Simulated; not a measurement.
Nd(HCS2)3 in a box, plane waves

DFT PBE+U, spin-orbit coupling, plane waves, PAW, molecule in a box. The geometry was relaxed with Gaussian bases (r2SCAN; Nd lcecp-1-SVP with ECP49, S def2-SVP, C def2-SVP, H def2-SVP).

```yaml
crystal:
  lattice:
    - [15.37, 0.0, 0.0]
    - [0.0, 16.35, 0.0]
    - [0.0, 0.0, 11.9]
  atoms:
    - { symbol: Nd, position: [0.43087118, 0.50007768, 0.49984286], spin: 3.0, spin_axis: [0.0, 0.0, 1.0] }
    - { symbol: S, position: [0.58830059, 0.46864404, 0.62153361] }
    - { symbol: S, position: [0.58830059, 0.53151131, 0.37815126] }
    - { symbol: C, position: [0.63524789, 0.50007768, 0.49984286] }
    - { symbol: H, position: [0.70705791, 0.50007768, 0.49984286] }
    - { symbol: S, position: [0.38111516, 0.64396024, 0.62153361] }
    - { symbol: S, position: [0.32319909, 0.61252599, 0.37815126] }
    - { symbol: C, position: [0.32868315, 0.66646422, 0.49984202] }
    - { symbol: H, position: [0.29277814, 0.72492538, 0.49984202] }
    - { symbol: S, position: [0.32319909, 0.38762875, 0.62153361] }
    - { symbol: S, position: [0.38111516, 0.35619511, 0.3781521] }
    - { symbol: C, position: [0.32868315, 0.33369113, 0.49984286] }
    - { symbol: H, position: [0.29277814, 0.27522936, 0.49984286] }
basis:
  ecutwfc: 420
  ecutrho_ratio: 4
kpoints:
  mp_grid: { grid: [1, 1, 1] }
hamiltonian:
  xc: pbe
  hubbard: { sites: [{ species: Nd, l: f, u_eff: 5.0 }] }
scf:
  occupations: { method: gaussian, width: 0.01 }
output:
  forces: true
  eigenvalues: true
  populations: true
  hubbard: { sites: [{ species: Nd, l: f }] }
magnetization:
  noncollinear: true
  spin_orbit: true
```

Command:
```sh
dft run input.yaml --threads 4 --pin off --max-ram 8192MiB --backend cpu --events-out ev --progress --plain --runs-dir out
```
It took 5.4 min on 4 threads of Intel(R) Xeon(R) 6975P-C (Granite Rapids) (shared host), peak memory 6.3 GiB.

Problem. How does the SCF go?

Solution. 
```
SCF iter   1: F=—  HF=-13550.665216 eV  |F-HF|=—  |Δ(HF+E_count)|=         —  Δρ=3.22e-2
preconditioner: auto → Resta (q_TF=auto, 1.441 Å⁻¹)  ε∞=1.4  [insulator: Δε(μ)=0.083 eV  Ē_g=6.833 eV  σ=0.010 eV  W_gap=1.00  n_s
spin=Noncollinear: Resta preconditioning applied to the charge; magnetization (m_x, m_y, m_z) channels mix plain (no charge-respon
SCF iter   2: F=—  HF=-13548.435366 eV  |F-HF|=—  |Δ(HF+E_count)|=    2.23e0  Δρ=1.07e-2
SCF iter   3: F=—  HF=-13549.878204 eV  |F-HF|=—  |Δ(HF+E_count)|=    1.44e0  Δρ=6.08e-3
...
SCF iter  42: F=-13552.437838 eV  HF=-13552.437839 eV  |F-HF|=1.19e-6  |Δ(HF+E_count)|=   9.11e-7  Δρ=4.49e-6
SCF iter  43: F=-13552.437839 eV  HF=-13552.437839 eV  |F-HF|=8.40e-8  |Δ(HF+E_count)|=   9.93e-8  Δρ=2.14e-6
SCF iter  44: F=-13552.437839 eV  HF=-13552.437840 eV  |F-HF|=2.37e-7  |Δ(HF+E_count)|=   4.59e-7  Δρ=2.09e-6
SCF iter  45: F=-13552.437840 eV  HF=-13552.437840 eV  |F-HF|=5.16e-8  |Δ(HF+E_count)|=   8.37e-8  Δρ=1.13e-6
SCF iter  46: F=-13552.437840 eV  HF=-13552.437840 eV  |F-HF|=5.78e-9  |Δ(HF+E_count)|=   3.91e-8  Δρ=6.86e-7
```

Problem. Which levels lie next to the highest filled one (eV, counted from it)?

Solution. Filled: -0.27, -0.25, -0.23, -0.22, -0.16, -0.16, -0.05, -0.04, -0.04, 0.00. Empty: 2.36, 2.43, 2.51, 2.53, 2.57, 2.57, 2.58, 2.91.

Problem. How is the f shell of Nd1 filled?

Solution. Natural occupations, full = 1; spinor: 0.00, 0.00, 0.00, 0.00, 0.00, 0.02, 0.02, 0.02, 0.03, 0.03, 0.03, 0.99, 0.99, 0.99; in all 3.15 e. Spin moment (0.00, 0.00, 2.88) μB, orbital moment (0.00, 0.00, -1.40) μB.

Problem. What forces are left at this geometry, relaxed with Gaussian bases (eV/Å)?

Solution. 
```
Nd   0.01  0.00  0.00
S    0.00  0.09 -0.27
S    0.00 -0.09  0.27
C    0.11  0.00  0.00
H   -0.17  0.00  0.00
S   -0.08 -0.04 -0.27
S    0.08  0.05  0.27
C   -0.05  0.09  0.00
H    0.09 -0.15  0.00
S    0.08 -0.05 -0.27
S   -0.08  0.04  0.27
C   -0.05 -0.09  0.00
H    0.09  0.15  0.00
```

The open shells may stand above their lowest state.

The forces come from the other functional as well as from the basis.

No frequency check is given that shows the relaxed geometry to be a minimum. An lcecp potential fixes the number of 4f electrons, so in runs with it no electron can move into or out of that shell.
